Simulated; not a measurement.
Reactions of CH7NO2Si, SMILES `CO[SiH](N)O`.

Gas-phase electronic energies from the program, PBE0-D4/def2-TZVP geometries. CBS: MP2 limit from def2 TZ/QZ plus the TZ coupled-cluster correction, frozen cores. This one scheme is used for every species. Functionals use def2-TZVPP. For Br, Ge outer-core shells are correlated without core-valence functions, which leaves a few kJ/mol of doubt a bond. Scalar relativity is left out up to krypton. Each species was taken in one conformer, which may not be the lowest.

| reaction | B2PLYP (kJ/mol) | r2SCAN-D4 (kJ/mol) | PBE-D4 (kJ/mol) | CCSD/CBS(def2) (kJ/mol) | CCSD(T)/CBS(def2) (kJ/mol) |
| --- | --- | --- | --- | --- | --- |
| `CO[SiH](N)O` + `O=C[Si](F)(F)[SiH3]` → `CO[SiH](O)C=O` + `N[Si](F)(F)[SiH3]` | -13 | -14 | -13 | -13 | -13 |
| 2 `CO[SiH](N)O` → `N[Si@H](O)O[Si@@H](N)O` + `COC` | -40 | -43 | -42 | -42 | -42 |
| `CO[SiH](N)O` + HBr → `N[SiH](O)Br` + CH₃OH | 11 | 7 | 0 | 8 | 7 |
| `CO[SiH](N)O` + `N[SiH](O)Cl` → `N[Si@H](Cl)O[Si@@H](N)O` + CH₃OH | -16 | -17 | -16 | -20 | -20 |
| `CO[SiH](N)O` + `CO[Si](O)([SiH3])Cl` → `CO[Si](N)(O)O` + `CO[SiH]([SiH3])Cl` | -7 | -7 | -5 | -9 | -8 |
| `CO[SiH](N)O` + CH₃SH → `CS[SiH](N)O` + CH₃OH | 56 | 49 | 37 | 54 | 50 |
| `CO[SiH](N)O` + H–F → `N[SiH](O)F` + CH₃OH | -51 | -50 | -46 | -46 | -44 |
| `CO[SiH](N)O` + `N[SiH](N)F` → `N[Si@H](O)N[Si@@H](N)F` + CH₃OH | 35 | 30 | 22 | 34 | 30 |
| `CO[SiH](N)O` + `CC[SiH2][SiH3]` → `CO[Si](N)(O)[SiH3]` + `CC[SiH3]` | 8 | 7 | 5 | 10 | 9 |
| `CO[SiH](N)O` + `[CH3][Ge]([CH3])([OH])[F]` → `CO[Si](C)(N)O` + `[CH3][GeH]([OH])[F]` | -4 | -9 | -9 | -4 | -4 |

Largest T1 diagnostic: 0.014, for `O=C[Si](F)(F)[SiH3]`.

Wall times of runs on species here (2 to 15 atoms): PBE-D4/def2-TZVPP single point (26 runs), 0.2 to 7 s each on 2 to 4 threads, plus one NVIDIA H100 GPU for 7 of the runs; PBE0-D4/def2-TZVP vibrational analysis (16 runs), 1.2 s to 3.2 min each on 2 to 4 threads, plus one NVIDIA H100 GPU for one of the runs. They ran on various AMD EPYC, Arm Neoverse and Intel Xeon processors (where recorded). Some hosts and some GPUs were shared with other jobs. The program was a development build.
